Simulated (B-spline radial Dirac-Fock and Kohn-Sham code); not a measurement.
# Photoemission from Rf³⁺ at Cr Kα (5414.7 eV), detector at θ = 45°, φ = 0°

System: the Rf³⁺ ion in the configuration 1s2 2s2 2p6 3s2 3p6 3d10 4s2 4p6 4d10 4f14 5s2 5p6 5d10 5f14 6s2 6p6 7s1 (predicted ground configuration). The computed values come from a B-spline atomic structure program: Dirac-Hartree-Slater photoionisation with a Latter tail; cross sections with all multipoles, angular parameters from the dipole term and its interference with E2. Thresholds are orbital energies of the model. For linearly polarised light dσ/dΩ = σ/(4π) [1 + β P₂(cos θ) + (δ + γ cos²θ) sin θ cos φ], with θ from the polarisation vector and φ the angle between the beam and the projection of the electron momentum on the plane normal to the polarisation. The dipole factor is 1 + βP₂ and the non-dipole term is the rest of the bracket. Open shells are filled statistically over j.

```
subshell  threshold (eV)  σ (kb)     β      γ       δ  dipole factor  non-dipole term  dσ/dΩ (kb/sr)
   3d3/2          5367.0     113  0.50  -0.01   0.036          1.126           +0.022           10.3
   3d5/2          5044.6     153  0.60  -0.32  -0.080          1.150           -0.171           11.9
      4s          2268.0    5.08  1.46   0.95  -0.004          1.365           +0.334          0.687
   4p1/2          2065.3    6.27  1.56   0.46  -0.022          1.390           +0.147          0.767
   4p3/2          1585.3    18.2  1.50   0.04  -0.002          1.374           +0.012           2.01
   4d3/2          1263.7    20.6  1.31   0.02   0.049          1.328           +0.040           2.25
   4d5/2          1180.2    27.6  1.38   0.13   0.040          1.344           +0.073           3.11
   4f5/2           755.3    11.5  1.07   0.77   0.181          1.268           +0.401           1.52
   4f7/2           731.3    13.9  1.04   0.82   0.183          1.260           +0.418           1.86
      5s           565.8    1.67  1.53   0.65  -0.007          1.383           +0.226          0.214
   5p1/2           478.8    1.95  1.68   0.20  -0.024          1.421           +0.053          0.229
   5p3/2           349.3    5.00  1.60  -0.02   0.000          1.399           -0.008          0.553
   5d3/2           221.1    4.56  1.41   0.12   0.051          1.352           +0.077          0.519
   5d5/2           202.0    5.98  1.42   0.23   0.041          1.356           +0.112          0.698
   5f5/2           56.79    1.61  1.09   0.82   0.172          1.272           +0.412          0.216
   5f7/2           53.53    1.91  1.04   0.87   0.173          1.261           +0.429          0.257
      6s           113.0   0.367  1.55   0.59  -0.008          1.386           +0.202         0.0464
   6p1/2           85.15   0.371  1.70   0.16  -0.024          1.426           +0.039         0.0433
   6p3/2           62.71   0.816  1.62  -0.03   0.001          1.404           -0.010         0.0905
      7s           31.52  0.0281  1.55   0.58  -0.008          1.387           +0.198        0.00354
```
